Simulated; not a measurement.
Results of a calculation; reference values are marked as such.
Ionisation ladder of lutetium, from Lu44+ to Lu65+. Each ion is in the ground configuration listed by NIST, and IE = E(next ion) - E(this ion). Level of theory: non-relativistic Kohn-Sham, LDA (Slater exchange, Perdew-Wang correlation), spin-unpolarised, spherical densities, point nucleus; relativity is left out, which matters for an element this heavy (a radial shooting solver on a logarithmic mesh with Libxc functionals).

species  configuration  E (hartree)  IE, Delta-SCF (eV)  -e(HOMO) (eV)  HOMO  <r> HOMO (bohr)  IE, NIST (eV)    kind  error (eV)
Lu44+         [Ar] 3d9  -12494.6119              3729.9         3669.1    3d            0.186           3706  theory       +23.9
Lu45+         [Ar] 3d8  -12357.5392              3852.6         3791.0    3d            0.185           3828  theory       +24.6
Lu46+         [Ar] 3d7  -12215.9578              3976.7         3914.4    3d            0.183           3960  theory       +16.7
Lu47+         [Ar] 3d6  -12069.8154              4102.3         4039.3    3d            0.182           4086  theory       +16.3
Lu48+         [Ar] 3d5  -11919.0604              4229.2         4165.5    3d            0.181           4211  theory       +18.2
Lu49+         [Ar] 3d4  -11763.6419              4357.4         4293.1    3d            0.179           4403  theory       -45.6
Lu50+         [Ar] 3d3  -11603.5101              4487.0         4422.0    3d            0.178           4532  theory       -45.0
Lu51+         [Ar] 3d2  -11438.6163              4617.9         4552.2    3d            0.177           4673  theory       -55.1
Lu52+         [Ar] 3d1  -11268.9132              4750.0         4683.7    3d            0.175           4803  theory       -53.0
Lu53+             [Ar]  -11094.3551              5103.3         5045.9    3p            0.202           5168  theory       -64.7
Lu54+     [Ne] 3s2 3p5  -10906.8127              5218.5         5160.8    3p            0.201           5282  theory       -63.5
Lu55+     [Ne] 3s2 3p4  -10715.0358              5334.2         5276.3    3p            0.200           5408  theory       -73.8
Lu56+     [Ne] 3s2 3p3  -10519.0068              5450.3         5392.2    3p            0.199           5525  theory       -74.7
Lu57+     [Ne] 3s2 3p2  -10318.7128              5566.5         5508.4    3p            0.198           5937  theory      -370.5
Lu58+     [Ne] 3s2 3p1  -10114.1474              5682.6         5624.6    3p            0.197           6070  theory      -387.4
Lu59+         [Ne] 3s2   -9905.3164              5917.2         5863.7    3s            0.208           6326  theory      -408.8
Lu60+         [Ne] 3s1   -9687.8648              6020.2         5970.1    3s            0.207           6452  theory      -431.8
Lu61+             [Ne]   -9466.6267             14102.4        13946.7    2p           0.0750          14228  theory      -125.6
Lu62+     [He] 2s2 2p5   -8948.3719             14415.1        14258.5    2p           0.0746          14542  theory      -126.9
Lu63+     [He] 2s2 2p4   -8418.6252             14729.3        14572.0    2p           0.0741          14890  theory      -160.7
Lu64+     [He] 2s2 2p3   -7877.3323             15044.5        14886.8    2p           0.0737          15211  theory      -166.5
Lu65+     [He] 2s2 2p2   -7324.4559             15360.0        15202.3    2p           0.0733          16730  theory     -1370.0

Reference values: NIST Atomic Spectra Database (exp. = measured, semi-emp. = semi-empirical, theory = theoretical value adopted there). The ionisation energy per charge of the ion left behind rises most, in proportion, at Lu61+ ([Ne]), from 98.692 to 227.46 eV. Relativity is left out here, which matters for elements this heavy. Spin polarisation and multiplet splitting are left out, so open shells lie too high by an amount that depends on their filling.

Beside tabulated values, note that spin-unpolarised runs miss the spin-polarisation part of the exchange energy of open shells.

Time and hardware: 23 timed runs behind this needed 0.03 to 0.07 s of wall time each (median 0.06 s), on one thread (processor not recorded).
